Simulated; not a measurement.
Ideal-gas functions of BrFH3NSi (`N[SiH](F)Br`) at 500 K and 1 bar, from a frequency run at PBE0-D4/def2-TZVP.

Molar mass 144.02 g/mol, point group C1 (symmetry number 1), electronic degeneracy 1, moments of inertia 79.761, 242.398, 300.047 u Å². Harmonic wavenumbers (cm⁻¹, unscaled): 139, 225, 254, 311, 341, 437, 708, 844, 858, 898, 961, 1573, 2290, 3615, 3715.

Use S(trans) = R[1.5 ln M + 2.5 ln T − 1.1517]; rotational temperatures θ = 24.2544 K / I; S(rot) = R[ln(√π/σ · √(T³/θAθBθC)) + 1.5]; for each mode x = 1.438777 ν̃/T, S = R[x/(eˣ − 1) − ln(1 − e⁻ˣ)] and H = RT x/(eˣ − 1); 1 cm⁻¹ = 0.0119627 kJ/mol; R = 8.31446 J/(mol·K).

By hand: the entropy, in J/(mol·K).

Translation 181.6. Rotation: θ = 0.3041, 0.1001, 0.0808 K, giving 119.7. Vibration, mode by mode: 15.99, 12.07, 11.10, 9.51, 8.80, 6.94, 3.70, 2.72, 2.63, 2.41, 2.09, 0.50, 0.09, 0.00, 0.00, in all 78.5. Electronic 0.0. Sum 379.8 J/(mol·K).

By hand: H − E and G − E in kJ/mol, counted from the electronic energy.

Zero-point energy ½ × 17169 × 0.0119627 = 102.7; thermal vibration 21.3; translation, rotation and pV give 4 RT = 16.6. H − E = 140.6 kJ/mol, and G − E = 140.6 − 500 × 379.8/1000 = -49.3 kJ/mol.

Vibration gives 21 % of the entropy, 16.0 J/(mol·K) of it from the mode under 150 cm⁻¹: soft modes count most, and the harmonic formula is weakest for them. The sum counts one conformer and one mirror image; others add a mixing term.

Wall-clock times of runs on this molecule (7 atoms): PBE0-D4/def2-TZVP relaxation, 77 s; PBE0-D4/def2-TZVP vibrational analysis, 1.9 min. They ran on 2 threads of AMD EPYC 7R13. The hosts were shared, and the program was a development build.
